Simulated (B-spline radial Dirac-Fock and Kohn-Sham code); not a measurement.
**Characteristic X-ray lines: Po**

System: the free polonium atom, [Xe] 4f14 5d10 6s2 6p4.

Input of the calculation (task.json; shells as n, l, electrons):

```json
{"items": [{
  "Z": 84,
  "q": 0,
  "cfg": [[1, 0, 2], [2, 0, 2], [2, 1, 6], [3, 0, 2], [3, 1, 6], [3, 2, 10], [4, 0, 2], [4, 1, 6], [4, 2, 10], [4, 3, 14], [5, 0, 2], [5, 1, 6], [5, 2, 10], [6, 0, 2], [6, 1, 4]],
  "A": 209,
  "rrms": 5.5628,
  "do": ["binding"],
  "screen": [6, 1]
}]}
```

Run with: `python xray_run.py task.json out`

These are calculated numbers from a radial finite-basis atomic code; the model is Dirac-Fock ΔSCF + Breit + QED. A line energy is the difference of two single-hole energies; the list is a selection of electric-dipole transitions between resolved j subshells. Electron correlation is not included.

| line | energy (eV) | wavelength (Å) | tabulated (eV) | difference (eV) |
| --- | --- | --- | --- | --- |
| Kβ2' | 92373.6 | 0.13422 | 92385.0 | -11.4 |
| Kβ2'' | 92235.9 | 0.13442 | 92249.0 | -13.1 |
| Kβ1 | 89796.0 | 0.13807 | 89807.0 | -11.0 |
| Kβ3 | 89245.0 | 0.13893 | 89256.0 | -11.0 |
| Kα1 | 79284.7 | 0.15638 | 79290.0 | -5.3 |
| Kα2 | 76856.6 | 0.16132 | 76863.0 | -6.4 |
| Lγ3 | 16213.3 | 0.76471 | 16213.0 | +0.3 |
| Lγ6 | 16204.4 | 0.76513 | 16203.0 | +1.4 |
| Lγ2 | 16075.5 | 0.77126 | 16077.0 | -1.5 |
| Lγ1 | 15738.6 | 0.78777 | 15742.0 | -3.4 |
| Lγ5 | 15242.8 | 0.81340 | 15250.0 | -7.2 |
| Lβ5 | 13779.7 | 0.89976 | – | – |

The tabulated energies are for the element in its standard state (xraylib 4.2 line table). The largest relative deviation is 0.05 %.
